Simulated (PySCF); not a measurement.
C8H9, charge +1, singlet, at a GFN2-xTB geometry (a state made from the parent by changing its charge); R2SCAN/STO-3G in PySCF.

Input for PySCF:
```python
from pyscf import gto, scf, dft

mol = gto.M(
    atom='''
C    -2.84464279    0.04649701    0.04060644
C    -1.48483725    0.02225562    0.02242319
C    -0.76721335   -1.12416684   -0.46941049
C     0.59476820   -1.13705917   -0.48473511
C     1.33864793   -0.02942992   -0.01831570
C     2.80491693   -0.04042694   -0.03932069
C     0.64740215    1.10710817    0.46627047
C    -0.71265377    1.14338300    0.49109166
H    -3.42911114   -0.79014362   -0.31122033
H    -3.38924429    0.90372228    0.40659655
H    -1.33265729   -1.97290228   -0.82446482
H     1.12585374   -2.00167110   -0.85463579
H     3.21163936   -1.01549099   -0.29212431
H     3.20888197    0.29839456    0.91641367
H     3.16210023    0.68717761   -0.77495889
H     1.22144110    1.95096191    0.82007961
H    -1.23723184    2.01098602    0.86265594
''',
    basis='sto-3g',
    charge=1,
    verbose=4,
)

mf = dft.RKS(mol)
mf.xc = 'r2scan'
mf.kernel()
```

**Question.** What does PySCF print? Leave out banner, timings and long lists.

**Answer.** 
```
PySCF version 2.14.0

[INPUT] verbose = 4
[INPUT] num. atoms = 17
[INPUT] num. electrons = 56
[INPUT] charge = 1
[INPUT] spin (= nelec alpha-beta = 2S) = 0
[INPUT] symmetry False subgroup None
[INPUT] Mole.unit = angstrom
[INPUT] Symbol           X                Y                Z      unit          X                Y                Z       unit  Magmom
[INPUT]  1 C     -2.844642790000   0.046497010000   0.040606440000 AA   -5.375595795319   0.087866614511   0.076735050494 Bohr   0.0
[INPUT]  2 C     -1.484837250000   0.022255620000   0.022423190000 AA   -2.805935742052   0.042057026532   0.042373687939 Bohr   0.0
[INPUT]  3 C     -0.767213350000  -1.124166840000  -0.469410490000 AA   -1.449823110610  -2.124367445918  -0.887057266098 Bohr   0.0
[INPUT]  4 C      0.594768200000  -1.137059170000  -0.484735110000 AA    1.123949005601  -2.148730418725  -0.916016600861 Bohr   0.0
[INPUT]  5 C      1.338647930000  -0.029429920000  -0.018315700000 AA    2.529677964916  -0.055614488668  -0.034611656780 Bohr   0.0
[INPUT]  6 C      2.804916930000  -0.040426940000  -0.039320690000 AA    5.300524799856  -0.076395844654  -0.074305335129 Bohr   0.0
[INPUT]  7 C      0.647402150000   1.107108170000   0.466270470000 AA    1.223412755955   2.092131231568   0.881123488272 Bohr   0.0
[INPUT]  8 C     -0.712653770000   1.143383000000   0.491091660000 AA   -1.346720446939   2.160680725484   0.928028739458 Bohr   0.0
[INPUT]  9 H     -3.429111140000  -0.790143620000  -0.311220330000 AA   -6.480080905295  -1.493155040872  -0.588121188097 Bohr   0.0
[INPUT] 10 H     -3.389244290000   0.903722280000   0.406596550000 AA   -6.404743477346   1.707787601868   0.768356122693 Bohr   0.0
[INPUT] 11 H     -1.332657290000  -1.972902280000  -0.824464820000 AA   -2.518357296005  -3.728244979730  -1.558012709139 Bohr   0.0
[INPUT] 12 H      1.125853740000  -2.001671100000  -0.854635790000 AA    2.127555224917  -3.782610170457  -1.615027579351 Bohr   0.0
[INPUT] 13 H      3.211639360000  -1.015490990000  -0.292124310000 AA    6.069118801273  -1.918999853063  -0.552034940228 Bohr   0.0
[INPUT] 14 H      3.208881970000   0.298394560000   0.916413670000 AA    6.063908089355   0.563883995460   1.731770853108 Bohr   0.0
[INPUT] 15 H      3.162100230000   0.687177610000  -0.774958890000 AA    5.975503413124   1.298577481833  -1.464460059897 Bohr   0.0
[INPUT] 16 H      1.221441100000   1.950961910000   0.820079610000 AA    2.308189156287   3.686783689358   1.549725863240 Bohr   0.0
[INPUT] 17 H     -1.237231840000   2.010986020000   0.862655940000 AA   -2.338029330192   3.800212818129   1.630183466329 Bohr   0.0

nuclear repulsion = 332.638373339494
number of shells = 33
number of NR pGTOs = 147
number of NR cGTOs = 49
basis = sto-3g
ecp = {}

******** <class 'pyscf.dft.rks.RKS'> ********
method = RKS
initial guess = minao
damping factor = 0
level_shift factor = 0
DIIS = <class 'pyscf.scf.diis.CDIIS'>
diis_start_cycle = 1
diis_space = 8
diis_damp = 0
SCF conv_tol = 1e-09
SCF conv_tol_grad = None
SCF max_cycles = 50
direct_scf = True
direct_scf_tol = 1e-13
XC library pyscf.dft.libxc version 7.1.2
    S. Lehtola, C. Steigemann, M. J. T. Oliveira, and M. A. L. Marques,  SoftwareX 7, 1–5 (2018)
XC functionals = r2scan
    J. W. Furness, A. D. Kaplan, J. Ning, J. P. Perdew, and J. Sun,  J. Phys. Chem. Lett. 11, 8208–8215 (2020)
    J. W. Furness, A. D. Kaplan, J. Ning, J. P. Perdew, and J. Sun,  J. Phys. Chem. Lett. 11, 9248–9248 (2020)
    J. W. Furness, A. D. Kaplan, J. Ning, J. P. Perdew, and J. Sun,  J. Phys. Chem. Lett. 11, 8208–8215 (2020)
    J. W. Furness, A. D. Kaplan, J. Ning, J. P. Perdew, and J. Sun,  J. Phys. Chem. Lett. 11, 9248–9248 (2020)
radial grids:
    Treutler-Ahlrichs [JCP 102, 346 (1995); DOI:10.1063/1.469408] (M4) radial grids

becke partition: Becke, JCP 88, 2547 (1988); DOI:10.1063/1.454033
pruning grids: <function nwchem_prune>
grids dens level: 3
symmetrized grids: False
atomic radii adjust function: <function treutler_atomic_radii_adjust>
small_rho_cutoff = 0
Set gradient conv threshold to 3.16228e-05
Initial guess from minao.
tot grids = 201216
init E= -307.391401387878
  HOMO = -0.281213392333333  LUMO = -0.153710033242855  gap/eV = 3.46954
cycle= 1 E= -306.083749891914  delta_E= 1.31  |g|= 0.202  |ddm|= 5.61
  HOMO = -0.394530990924751  LUMO = -0.322235040953584  gap/eV = 1.96727
cycle= 2 E= -306.026264819256  delta_E= 0.0575  |g|= 0.419  |ddm|= 0.906
  HOMO = -0.406255762765711  LUMO = -0.29697833818076  gap/eV = 2.97359
cycle= 3 E= -306.089496205886  delta_E= -0.0632  |g|= 0.151  |ddm|= 0.801
  HOMO = -0.403476531356051  LUMO = -0.296104507362928  gap/eV = 2.92174
cycle= 4 E= -306.098289572222  delta_E= -0.00879  |g|= 0.0203  |ddm|= 0.245
  HOMO = -0.401879479501535  LUMO = -0.295663939437378  gap/eV = 2.89027
cycle= 5 E= -306.098408023393  delta_E= -0.000118  |g|= 0.0101  |ddm|= 0.039
  HOMO = -0.402667109769951  LUMO = -0.295932271265821  gap/eV = 2.90440
cycle= 6 E= -306.098438818738  delta_E= -3.08e-05  |g|= 0.00305  |ddm|= 0.0151
  HOMO = -0.402655575653148  LUMO = -0.295999061331955  gap/eV = 2.90227
cycle= 7 E= -306.09844183818  delta_E= -3.02e-06  |g|= 0.000572  |ddm|= 0.0044
  HOMO = -0.402706970263532  LUMO = -0.296016114411185  gap/eV = 2.90321
cycle= 8 E= -306.098441965293  delta_E= -1.27e-07  |g|= 0.000104  |ddm|= 0.000881
  HOMO = -0.402692150628418  LUMO = -0.29600981070627  gap/eV = 2.90297
cycle= 9 E= -306.098441968281  delta_E= -2.99e-09  |g|= 3.31e-05  |ddm|= 0.000155
  HOMO = -0.402694002815151  LUMO = -0.296008130091943  gap/eV = 2.90307
cycle= 10 E= -306.098441968693  delta_E= -4.12e-10  |g|= 4.6e-06  |ddm|= 4.79e-05
  HOMO = -0.402695344539682  LUMO = -0.296008915734423  gap/eV = 2.90309
Extra cycle  E= -306.098441968681  delta_E= 1.14e-11  |g|= 7.41e-06  |ddm|= 1.6e-05
converged SCF energy = -306.098441968681
```
